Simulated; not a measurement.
Au3+, 76 electrons, occupied as [Xe] 4f14 5d8.

Method: non-relativistic Kohn-Sham, TPSS, spin-unpolarised, spherical densities, point nucleus; meta-GGA in the generalised Kohn-Sham scheme; relativity is left out, which matters for an element this heavy; computed with a radial shooting solver on a logarithmic mesh with Libxc functionals.

Energy parts (hartree):
| part | energy |
|---|---|
| total | -17866.5214 |
| kinetic | 17862.2510 |
| electron-nucleus | -42456.1455 |
| Hartree | 7067.7963 |
| exchange-correlation | -340.4231 |

Orbitals (lengths in bohr, moments of r in powers of bohr; r(max) is where P^2 peaks; r(90%) holds 90 % of the orbital's charge):
orbital,occ.,eigenvalue (hartree),r(90%),r(max),<r^4>
1s,2,-2688.392,0.0340,0.01272,6.062e-07
2s,2,-449.6982,0.124,0.06910,0.00009763
2p,6,-432.2465,0.110,0.05362,0.00006119
3s,2,-106.3223,0.297,0.1888,0.003317
3p,6,-98.11317,0.289,0.1776,0.002937
3d,10,-82.85426,0.262,0.1397,0.001958
4s,2,-23.53856,0.641,0.4212,0.07366
4p,6,-19.99125,0.655,0.4205,0.07959
4d,10,-13.48963,0.686,0.4133,0.09477
4f,14,-4.79970,0.777,0.3706,0.1637
5s,2,-4.43963,1.46,0.9354,1.985
5p,6,-3.31017,1.60,0.9902,2.837
5d,8,-1.52966,2.13,1.170,8.820
6s,0,-1.06488,3.60,2.270,72.17
6p,0,-0.81848,4.17,2.630,129.8

The highest occupied level is 5d at -41.624 eV. The electron density at the nucleus is 3.539e+05 e/bohr^3.

Cost: the calculation behind this needed 0.18 s on one thread (processor not recorded).
